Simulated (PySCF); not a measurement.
**Static response to an electric field**

Compound: C₅H₈ClFSi.
Cartesian coordinates in Å at the GFN2-xTB level; atoms count from 1:
```
atom  x, y, z in Å
F1    -1.0039    2.6761   -0.2240
C2    -0.4002    1.5039    0.2033
C3     0.8257    1.2256   -0.5997
C4     1.4947    0.0881   -0.4781
C5     1.0527   -1.0037    0.4499
C6    -0.3785   -1.4696    0.1269
Si7   -1.6025   -0.0085    0.1044
Cl8   -2.6469    0.0487   -1.6099
H9    -0.1217    1.6903    1.2496
H10    1.1276    1.9981   -1.2903
H11    2.3850   -0.0831   -1.0640
H12    1.0789   -0.6377    1.4806
H13    1.7359   -1.8516    0.3809
H14   -0.6753   -2.2248    0.8540
H15   -0.3691   -1.9638   -0.8461
H16   -2.5100    0.0210    1.2512
```

Level: B3LYP/def2-SVPD (PySCF), static field, nuclei fixed, core orbitals frozen in the response. The polarisability tensor in these axes (au):

```
x   102.67  -5.07   3.35
y    -5.07  94.93  -3.84
z     3.35  -3.84  84.56
```

Q: Diagonalise the tensor; give its mean and Δα, where Δα² is half the sum of the squared differences of the eigenvalues.

A: Principal values 83.14, 92.81 and 106.21 au; mean 94.05 au = 13.94 Å³ = 15.51 × 10⁻⁴⁰ C²·m²/J; Δα = 20.06 au (21 % of the mean).

Q: What is the dipole moment, and where does it point?

A: (1.78, -2.11, 1.44) D, 3.12 D in size, pointing from the negative to the positive side. Measured along this direction, the outermost atoms are F1 at the negative end and H13 at the positive end.

Q: Sum over states: ᾱ = Σ f/ω², ω in Eh. What share falls to these 8 lowest TDDFT singlets (eV, f)? 5.91, 0.0090; 6.25, 0.0925; 6.44, 0.0094; 6.67, 0.0553; 6.99, 0.0275; 7.08, 0.0248; 7.17, 0.0015; 7.22, 0.0379.

A: They add up to 4.38 au, 4.7 % of the 94.05 au; the largest single term is 1.75 au, from the state at 6.25 eV. Terms in order: 0.19, 1.75, 0.17, 0.92, 0.42, 0.37, 0.02, 0.54 au. Higher excitations give the rest. The strengths listed sum to 0.258.

Q: Refractivity n − 1 of an ideal gas of it at 500 K and 1 atm, from the electronic α?

A: N = p/kT = 1.4678 × 10¹⁹ cm⁻³, so n − 1 = 2π × N × 13.94 × 10⁻²⁴ cm³ = 1285 × 10⁻⁶ at long wavelengths.

Q: Rayleigh depolarisation ratio (linearly polarised light, static tensor)?

A: ρ = 3Δα²/(45ᾱ² + 4Δα²) = 1207.2/(398068 + 1609.6) = 0.00302.

Q: Give the eigenvalues of the traceless quadrupole moment Θ = ½Σq(3rr − r²1), origin at the centre of nuclear charge.

A: -3.08, -1.01, 4.10 D·Å. The values depend on the origin, since the dipole doesn't vanish. The electronic extent ⟨r²⟩ about the same centre is 1329 bohr², a root-mean-square distance of 2.18 Å for the 78 electrons.

One conformer (not necessarily the lowest) at the GFN2-xTB geometry, without solvent, vibrations or thermal averaging.

Cost: the TDDFT B3LYP/def2-SVPD run behind this (16 atoms in its input) took 57 s of wall time on one thread of Arm Neoverse V2, with a peak memory of 0.95 GiB. The host was shared, so the time is rough.
